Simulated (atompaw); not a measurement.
gallium (Ga): variants of one PAW (atompaw) potential

Base potential:

- Element: gallium (Ga)
- Generator: atompaw 4.2.0.5
- Type: PAW
- Functional: PBE
- Relativity: non-relativistic
- Frozen core: [Ar]
- Valence charge: 13
- Reference configuration: 3d10 4s2 4p1
- Partial waves: 4s (bound): rc 1.80 bohr; 4s channel at 1.5 Ry: rc 2.60 bohr; 4p (bound): rc 2.60 bohr; 4p channel at 1.35 Ry: rc 2.60 bohr; 3d (bound): rc 1.25 bohr; 3d channel at -0.75 Ry: rc 1.25 bohr
- Local potential: vpsmatchnc scheme with l = 3 at -0.5 Ry, radius 1.70 bohr
- Core correction: smooth core density matched at 1.85 bohr
- Augmentation charge: besselshape compensation charge, radius 2.05 bohr; PAW radius 2.60 bohr; waves and projectors: custom rrkj gramschmidtortho

All-electron outer shells of the reference configuration (PBE, non-relativistic, ld1.x):

```tsv
shell	level (eV)	outermost node (bohr)	outermost maximum (bohr)
3p	-97.73	0.24	0.57
3d	-19.77	–	0.53
4s	-8.71	0.82	1.92
4p	-2.62	0.87	2.56
```

Cutoffs, loose and tight: the cutoffs (Ry, on a coarse ladder) from which the occupation-weighted sum of valence levels, in a spherical-Bessel basis at the reference potential, stays within 10 and 1 mRy of its value at 400 Ry. They see the waves, projectors and local potential, not the compensation charge or the core. A dash means not determined.

A true bound ghost makes a file unfit for plane-wave use even where its test errors are small: the radial tests pick states by their node count and pass the ghost by.

| change | outcome | cutoff, loose | cutoff, tight | bound ghosts |
| --- | --- | --- | --- | --- |
| base | generated | 90 Ry | 160 Ry | s |
| scalar-relativistic | generated | 90 Ry | 140 Ry | s |
| augmentation besselshape compensation charge, radius 2.05 bohr; PAW radius 2.60 bohr; waves and projectors: custom rrkj vanderbiltortho | generated | 90 Ry | 160 Ry | s |
| local potential troulliermartins scheme with l = 3 at -0.5 Ry, radius 1.70 bohr | failed: atompaw: The overlap operator has at least one negative eigenvalue! | – | – | – |
| core correction smooth core density matched at 2.08 bohr | generated | 90 Ry | 160 Ry | s |
| all radii scaled by about 1.10 (s 1.98, p 2.86, d 1.38 bohr); local potential vpsmatchnc scheme with l = 3 at -0.5 Ry, radius 1.86 bohr; augmentation besselshape compensation charge, radius 2.26 bohr; PAW radius 2.86 bohr; waves and projectors: custom rrkj gramschmidtortho; core correction smooth core density matched at 2.04 bohr | failed: atompaw: The overlap operator has at least one negative eigenvalue! | – | – | – |
| core [Ne], valence charge 21; reference 3s2 3p6 3d10 4s2 4p1; waves now 3s (bound): rc 0.80 bohr; 4s (bound): rc 1.45 bohr; 3p (bound): rc 0.90 bohr; 4p (bound): rc 1.45 bohr; 3d (bound): rc 1.45 bohr; 3d channel at -0.6 Ry: rc 1.45 bohr; local potential vpsmatchnc scheme with l = 3 at -0.5 Ry, radius 1.25 bohr; core correction smooth core density matched at 1.10 bohr; augmentation besselshape compensation charge, radius 1.25 bohr; PAW radius 1.45 bohr; waves and projectors: custom rrkj gramschmidtortho | failed: atompaw: The overlap operator has at least one negative eigenvalue! | – | – | – |

Timing: 7 timed runs behind this (3 unconverged or failed) lasted 4.5 to 5.7 s of wall time each (median 5.2 s), on one thread (processor not recorded).
